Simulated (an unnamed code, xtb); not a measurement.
One start, two levels: O3Zr, start arrangement: centred triangle, atoms in the order O-O-O-Zr.

```xyz
4

O      0.0000     0.0000     0.0000
O     -0.0906     1.2626    -1.1589
O     -1.3661    -0.3752     0.9687
Zr     1.4567    -0.8874     0.1902
```
Charge 0, spin multiplicity 1.

With GFN2-xTB as run in xtb 6.7.1 the first stationary point (saddle of order 2, 297i, 24i cm⁻¹; C2v, probably held by the symmetry of the start) lies 2.20 eV below the start; after following the imaginary mode down by a further 2.50 eV, the atoms rearrange to a network that is planar, 5 bonds (2 O with 2 neighbours, 1 O with 3 neighbours, 1 Zr with 3 neighbours); point group C2v.

Question: What does B3LYP (VWN5)-D3(BJ)/def2-TZVP with def2 ECPs, restricted (unnamed code) give from the same start?

Answer: A different structure: the first stationary point (first-order saddle, 187i cm⁻¹; Cs) lies 10.56 eV below the start; after following the imaginary mode down by a further 0.71 eV, the atoms rearrange to a network that is three-dimensional, 4 bonds (1 O with 1 neighbour, 2 O with 2 neighbours, 1 Zr with 3 neighbours); point group Cs.
Bond lengths (Å): O1–O3 1.493, O1–Zr4 1.966, O2–Zr4 1.763, O3–Zr4 1.966; angles (°): O3–O1–Zr4 67.7, O1–O3–Zr4 67.7, O1–Zr4–O2 114.2, O1–Zr4–O3 44.6, O2–Zr4–O3 114.3. Spin–orbit coupling is left out, which matters for heavy atoms. The multiplicity was held at 1; other spin states were not compared, and one may lie lower. Bonds are judged by distance (1.2 times the sum of covalent radii, 1.32 for bridging hydrogen, 1.5 where pieces are held stiffly); the 5 bonds of the GFN2-xTB structure include the O1–Zr4 contact across its flat four-ring.
